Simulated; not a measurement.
I+, 52 electrons, occupied as [Kr] 4d10 5s1 5p4 6s1 (not the ground configuration). Calculated with a radial shooting solver on a logarithmic mesh with Libxc functionals: scalar-relativistic Kohn-Sham, PBE, spin-polarised, spherical densities, finite nucleus; open shells are filled with parallel spins first (spin-orbit coupling, left out, can overturn this in heavy ions); Fermi nuclear charge, rms radius 4.75 fm.

Unscreened Slater integrals over Kohn-Sham orbitals (hartree). They are taken over the spin-up orbitals.

| integral | value |
|---|---|
| F0(6s,6s) | 0.19251 |
| F0(6s,5p) | 0.23582 |
| G1(6s,5p) | 0.021828 |
| F0(6s,5s) | 0.24070 |
| G0(6s,5s) | 0.011969 |
| F0(6s,4d) | 0.25471 |
| G2(6s,4d) | 0.0086032 |
| F0(5p,5p) | 0.40873 |
| F2(5p,5p) | 0.22127 |
| F0(5p,5s) | 0.43937 |
| G1(5p,5s) | 0.29243 |
| F0(5p,4d) | 0.51043 |
| F2(5p,4d) | 0.14334 |
| G1(5p,4d) | 0.045146 |
| G3(5p,4d) | 0.041947 |
| F0(5s,5s) | 0.48049 |
| F0(5s,4d) | 0.58602 |
| G2(5s,4d) | 0.073045 |
| F0(4d,4d) | 0.98119 |
| F2(4d,4d) | 0.49653 |
| F4(4d,4d) | 0.32938 |

Derived for the open shells (J is the average intra-shell exchange parameter used in DFT+U). 5p: J = F2/5 = 0.04425 hartree.

Run time: the run behind this took 0.21 s (wall time) on one thread (processor not recorded).
